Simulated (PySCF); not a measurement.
Mean harmonic wavenumber (cm⁻¹) of eight silicon and germanium compounds: PBE-D3(BJ) beside PBE0-D3(BJ), computed with PySCF for isolated molecules in the bases named; differences from unrounded values. The eight are the first of their class met in an unordered collection, after screening for sound electronic states; none was chosen by its value. Each level has its own optimised geometry.

```csv
molecule,basis,PBE0-D3(BJ),PBE-D3(BJ),difference
"ClH6NSi3, SMILES Cl[SiH]1[SiH2]N[SiH2]1",def2-SVP,1008,970,-37
"CH₅FO₂Si₂, SMILES [SiH2]1[Si@H](OCO1)F",def2-SVP,1099,1055,-45
"C₃H₇ClOSi, SMILES O=CCC[SiH2]Cl",def2-SVP,1258,1214,-45
"1,3-azasiletidine (C2H7NSi), SMILES C1NC[SiH2]1",def2-SVP,1429,1377,-52
"trifluorosilylmethanol (CH₃F₃OSi), SMILES OC[Si](F)(F)F",def2-SVP,1086,[?],[?]
"CH₇F₂NSi₂, SMILES N[Si@H](F)C[SiH2]F",def2-SVP,1148,1111,-37
"CH8FNSi2, SMILES N[C@H]([SiH3])[SiH2]F",def2-SVP,1194,[?],[?]
"C2H6FNOSi, SMILES N[SiH2]O/C=C/F",def2-SVP,1220,[?],[?]
```

**Question.** Some entries are withheld; supply them. (The exact figures need the calculation; the answer reports its results.)

**Answer.** 
- CH8FNSi2, SMILES N[C@H]([SiH3])[SiH2]F, PBE-D3(BJ): 1152
- CH8FNSi2, SMILES N[C@H]([SiH3])[SiH2]F, difference: -42
- trifluorosilylmethanol (CH₃F₃OSi), SMILES OC[Si](F)(F)F, PBE-D3(BJ): 1045
- trifluorosilylmethanol (CH₃F₃OSi), SMILES OC[Si](F)(F)F, difference: -40
- C2H6FNOSi, SMILES N[SiH2]O/C=C/F, PBE-D3(BJ): 1177
- C2H6FNOSi, SMILES N[SiH2]O/C=C/F, difference: -43

PBE-D3(BJ) lies below PBE0-D3(BJ) in 8 and above it in 0 of the eight; the mean signed difference is -43 and the largest -52 cm⁻¹.
